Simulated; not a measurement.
Correlation energies from several functionals, in hartree. Species: Ca [Ar] 4s2; H 1s1; Ac3+ [Rn]; Bi4+ [Xe] 4f14 5d10 6s1. Calculated with a radial shooting solver on a logarithmic mesh with Libxc functionals: non-relativistic Kohn-Sham, exchange-only LDA, spin-polarised, spherical densities, point nucleus. Every spin shell is full or empty, so the densities are truly spherical. Functionals are evaluated on that one density, not self-consistently.

functional        Ca           H     Ac3+     Bi4+
PW92         -1.5741   -0.021565  -9.1849  -8.4669
VWN5         -1.5811   -0.021526  -9.2211  -8.5014
PZ           -1.5717   -0.021704  -9.1961  -8.4741
PBE         -0.77105  -0.0056618  -5.4232  -4.9781
PBEsol      -0.89784  -0.0075997  -6.0635  -5.5658
LYP         -0.83162           0  -4.7391  -4.3754
PW91        -0.84404  -0.0062563  -5.8187  -5.3439
AM05         -1.4300   -0.018837  -8.6705  -7.9892
TPSS        -0.77658           0  -5.4207  -4.9744
revTPSS     -0.79664           0  -5.4635  -5.0116
r2SCAN      -0.77956           0  -5.4692  -5.0075
B95         -0.90909           0  -6.7817  -6.2113

Cost: 4 timed runs behind this needed 0.05 to 0.32 s of wall time each, on one thread (processor not recorded).
